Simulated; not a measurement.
Task: Ionisation of the mendelevium ion Md58+, [Kr] 4d7, to [Kr] 4d6 as the strength of local exchange is varied. Calculated with a radial shooting solver on a logarithmic mesh with Libxc functionals: scalar-relativistic Kohn-Sham, Slater X-alpha exchange (alpha = 2/3 is LDA exchange), no correlation, spin-unpolarised, spherical densities, finite nucleus; Fermi nuclear charge, rms radius 5.89 fm (estimated from 0.836 A^(1/3) + 0.57 fm).

alpha  E(Md58+) (hartree)  exchange (hartree)  IE (eV)  -e of the level emptied (eV)  <r> of it (bohr)
0.554         -32921.4210           -334.3661   3781.2                   3742.1 (4d)            0.2745
0.667         -32990.5645           -403.2135   3802.0                   3763.0 (4d)            0.2737
0.669         -32991.7893           -404.4340   3802.4                   3763.3 (4d)            0.2737
0.704         -33013.2288           -425.8041   3808.9                   3769.8 (4d)            0.2735
0.833         -33092.3419           -504.7501   3832.7                   3793.8 (4d)            0.2726
0.909         -33139.0197           -551.3948   3846.8                   3807.9 (4d)            0.2721
x             -33172.8315           -585.2128   3857.1                   3818.2 (4d)            0.2717

Which alpha was used in the last row?

Result: alpha = 0.964. NIST Atomic Spectra Database: 3762 eV (theoretical). The central value is not met in this range of alpha. Spin polarisation and multiplet splitting are left out, so open shells lie too high by an amount that depends on their filling. Spin-orbit splitting is averaged out at the scalar-relativistic level.

Beside tabulated values, note that spin-unpolarised runs miss the spin-polarisation part of the exchange energy of open shells, and scalar-relativistic runs lack spin-orbit coupling.

Cost: 14 timed runs behind this took 0.13 to 0.14 s of wall time each (median 0.13 s), on one thread (processor not recorded).
